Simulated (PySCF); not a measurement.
Cl$_{4}$Te, charge +1, quartet, geometry from GFN2-xTB of the parent state (a state made from the parent by changing its charge; the spin is typed, not shown lowest) (all electrons, no relativity).

Here is a job for PySCF.
```python
from pyscf import gto, scf

mol = gto.M(
    atom='''
Te   -0.00572274    0.01236630    0.26693104
Cl    1.11337271   -1.43495632   -1.08899499
Cl    1.85279584    1.50725672    0.73992591
Cl   -1.06293622    1.32596783   -1.26356022
Cl   -1.88572747   -1.43609457    0.79613434
''',
    basis='sto-3g',
    charge=1,
    spin=3,
    verbose=4,
)

mf = scf.UHF(mol)
mf.kernel()
```

What does this run give for the nuclear repulsion energy, total energy?


The nuclear repulsion energy is 1043.8919 Eh and the total energy is -8364.9132 Eh.

These values belong to the state on which the SCF converged, which isn't shown to be the lowest.
